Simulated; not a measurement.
Reaction (formal exchange of groups at the Si–B bond): `CB(F)[SiH2]F` + `COCI` → `F[SiH2]OCI` + `CB(C)F`

Isolated molecules relaxed with PBE0-D4/def2-TZVP; ΔE leaves out vibrations. CCSD(T)/CBS adds triple-zeta CCSD(T) − MP2 to the extrapolated MP2 energy (def2 sets, frozen cores). Functionals use def2-TZVPP. B3LYP here is the variant with VWN-RPA as its local correlation; programs differ in this. def2 core potentials past Kr. For I outer-core shells are correlated without core-valence functions, which leaves a few kJ/mol of doubt a bond. Each species was taken in one conformer, which may not be the lowest.

`CB(F)[SiH2]F`:

```xyz
10

C     1.351   -0.302    0.783
B     0.467    0.523   -0.192
F     0.966    1.614   -0.772
Si   -1.466    0.067   -0.667
F    -1.906   -1.270    0.115
H     2.375    0.068    0.867
H     0.890   -0.301    1.779
H     1.367   -1.357    0.485
H    -2.409    1.149   -0.272
H    -1.635   -0.190   -2.124
```

`COCI`:

```xyz
9

C     0.361   -0.789   -0.849
O     0.005    0.562   -0.655
C    -0.141    0.931    0.640
I    -1.960    0.122    1.601
H     1.272   -1.037   -0.291
H     0.536   -0.921   -1.915
H    -0.451   -1.448   -0.522
H    -0.279    2.006    0.696
H     0.658    0.575    1.295
```

`F[SiH2]OCI`:

Cartesian coordinates in Å:
```
F -1.200 1.241 1.263
Si -0.846 -0.299 1.047
O -0.348 -0.518 -0.502
C 0.588 0.205 -1.198
I 2.609 0.029 -0.400
H 0.210 -0.650 2.015
H -2.074 -1.104 1.174
H 0.393 1.276 -1.188
H 0.668 -0.180 -2.211
```

`CB(C)F`:

Cartesian coordinates in Å:
```
C 0.230 1.130 -0.789
B -0.238 0.265 0.426
C -0.087 -1.286 0.534
F -0.812 0.901 1.453
H 0.178 0.589 -1.737
H 1.289 1.377 -0.637
H -0.310 2.075 -0.874
H -0.981 -1.743 0.088
H -0.034 -1.638 1.566
H 0.766 -1.671 -0.029
```

```json
{"level": "PBE-D4", "ΔE (kJ/mol)": "-200.1", "difference from CCSD(T)/CBS": "26.5"}
{"level": "r2SCAN-D4", "ΔE (kJ/mol)": "-220.1", "difference from CCSD(T)/CBS": "6.5"}
{"level": "PBE0-D4", "ΔE (kJ/mol)": "-211.7", "difference from CCSD(T)/CBS": "14.9"}
{"level": "B3LYP-D4", "ΔE (kJ/mol)": "-218.0", "difference from CCSD(T)/CBS": "8.6"}
{"level": "ωB97X-V", "ΔE (kJ/mol)": "-217.4", "difference from CCSD(T)/CBS": "9.2"}
{"level": "ωB97M-V", "ΔE (kJ/mol)": "-227.3", "difference from CCSD(T)/CBS": "-0.7"}
{"level": "B2PLYP", "ΔE (kJ/mol)": "-223.7", "difference from CCSD(T)/CBS": "2.9"}
{"level": "PBE", "ΔE (kJ/mol)": "-198.8", "difference from CCSD(T)/CBS": "27.8"}
{"level": "r2SCAN", "ΔE (kJ/mol)": "-219.8", "difference from CCSD(T)/CBS": "6.8"}
{"level": "PBE0", "ΔE (kJ/mol)": "-210.5", "difference from CCSD(T)/CBS": "16.1"}
{"level": "B3LYP", "ΔE (kJ/mol)": "-215.7", "difference from CCSD(T)/CBS": "10.9"}
{"level": "HF/def2-TZVPP", "ΔE (kJ/mol)": "-233.2", "difference from CCSD(T)/CBS": "-6.6"}
{"level": "MP2/def2-TZVPP", "ΔE (kJ/mol)": "-235.3", "difference from CCSD(T)/CBS": "-8.7"}
{"level": "SCS-MP2/def2-TZVPP", "ΔE (kJ/mol)": "-230.2", "difference from CCSD(T)/CBS": "-3.6"}
{"level": "CCSD/def2-TZVPP", "ΔE (kJ/mol)": "-226.7", "difference from CCSD(T)/CBS": "-0.1"}
{"level": "CCSD(T)/def2-TZVPP", "ΔE (kJ/mol)": "-223.8", "difference from CCSD(T)/CBS": "2.8"}
{"level": "HF/def2-QZVPP", "ΔE (kJ/mol)": "-234.9", "difference from CCSD(T)/CBS": "-8.3"}
{"level": "MP2/def2-QZVPP", "ΔE (kJ/mol)": "-237.5", "difference from CCSD(T)/CBS": "-10.9"}
{"level": "SCS-MP2/def2-QZVPP", "ΔE (kJ/mol)": "-232.4", "difference from CCSD(T)/CBS": "-5.8"}
{"level": "HF/CBS(def2)", "ΔE (kJ/mol)": "-235.1", "difference from CCSD(T)/CBS": "-8.5"}
{"level": "MP2/CBS(def2)", "ΔE (kJ/mol)": "-238.1", "difference from CCSD(T)/CBS": "-11.5"}
{"level": "CCSD/CBS(def2)", "ΔE (kJ/mol)": "-229.4", "difference from CCSD(T)/CBS": "-2.8"}
{"level": "CCSD(T)/CBS", "ΔE (kJ/mol)": "-226.6", "difference from CCSD(T)/CBS": "0"}
```

Largest T1 diagnostic among the species: 0.013.

From PBE to PBE0 (25 % exact exchange), in def2-TZVPP and without D4, ΔE moves by −11.7 kJ/mol.

CCSD(T)/CBS has its own doubt, a few kJ/mol and more with outer-core shells, so smaller differences from it don't rank the levels.

Wall-clock times of runs on species here (9 to 10 atoms): PBE-D4/def2-TZVPP single point (4 runs), 1.2 to 2.1 s each; B3LYP-D4/def2-TZVPP single point (4 runs), 2 to 3.7 s each; wB97X-V/def2-TZVPP single point (4 runs), 3.9 to 6.5 s each; wB97M-V/def2-TZVPP single point (4 runs), 5.5 to 9 s each; PBE0-D4/def2-TZVP relaxation (4 runs), 20 to 74 s each; CCSD(T)/def2-TZVPP single point (4 runs), 42 s to 2.3 min each. They ran on 4 threads of various Arm Neoverse and Intel Xeon processors. The hosts were shared, so the times are rough. The program was a development build.
